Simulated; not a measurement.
Isolated molecules relaxed with PBE0-D4/def2-TZVP; ΔE leaves out vibrations. CBS: MP2 limit from def2 TZ/QZ plus the TZ coupled-cluster correction, frozen cores. This one scheme is used for every species. Functionals use def2-TZVPP. B3LYP here is the variant with VWN-RPA as its local correlation; programs differ in this. For Br, Ge outer-core shells are correlated without core-valence functions, which leaves a few kJ/mol of doubt a bond. Scalar relativity is left out up to krypton.

Reaction (substitution at a C–Ge bond): `C=[C]([GeH3])Br` + HCl → `C=C(Cl)Br` + GeH₄

```tsv
level	ΔE (kJ/mol)	difference from CCSD(T)/CBS
PBE-D4	47.2	-16.8
r2SCAN-D4	51.6	-12.4
PBE0-D4	52.9	-11.1
B3LYP-D4	53.8	-10.2
ωB97X-V	54.8	-9.2
ωB97M-V	56.3	-7.7
B2PLYP	56.4	-7.6
PBE	45.0	-19.0
r2SCAN	50.9	-13.1
PBE0	50.8	-13.2
B3LYP	50.3	-13.7
HF/def2-TZVPP	63.4	-0.6
MP2/def2-TZVPP	65.3	1.3
SCS-MP2/def2-TZVPP	63.1	-0.9
CCSD/def2-TZVPP	66.4	2.4
CCSD(T)/def2-TZVPP	65.1	1.1
HF/def2-QZVPP	62.4	-1.6
MP2/def2-QZVPP	64.3	0.3
SCS-MP2/def2-QZVPP	62.4	-1.6
HF/CBS(def2)	62.3	-1.7
MP2/CBS(def2)	64.2	0.2
CCSD/CBS(def2)	65.3	1.3
CCSD(T)/CBS	64.0	0
```

Largest T1 diagnostic among the species: 0.012.

From PBE to PBE0 (25 % exact exchange), in def2-TZVPP and without D4, ΔE moves by +5.8 kJ/mol. The D4 term adds +3.5 kJ/mol with B3LYP and +2.2 kJ/mol with PBE0; it sums over pairs of atoms, weighted by their polarisabilities, and B3LYP, whose exchange is more repulsive, gets the larger term.

CCSD(T)/CBS has its own doubt, a few kJ/mol and more with outer-core shells, so smaller differences from it don't rank the levels.

Wall-clock times of runs on species here (2 to 9 atoms): PBE-D4/def2-TZVPP single point (4 runs), 0.25 to 2.5 s each on 2 to 4 threads; B97M-V/def2-TZVPP single point (3 runs), 0.7 to 4 s each on 2 threads; PBE0-D4/def2-TZVP relaxation (4 runs), 0.65 to 68 s each on 2 to 4 threads; MP2/def2-QZVPP single point (2 runs), 14 to 28 s each on 2 to 4 threads. The processor was Arm Neoverse V1 (where recorded). Some hosts were shared, and the program was a development build.
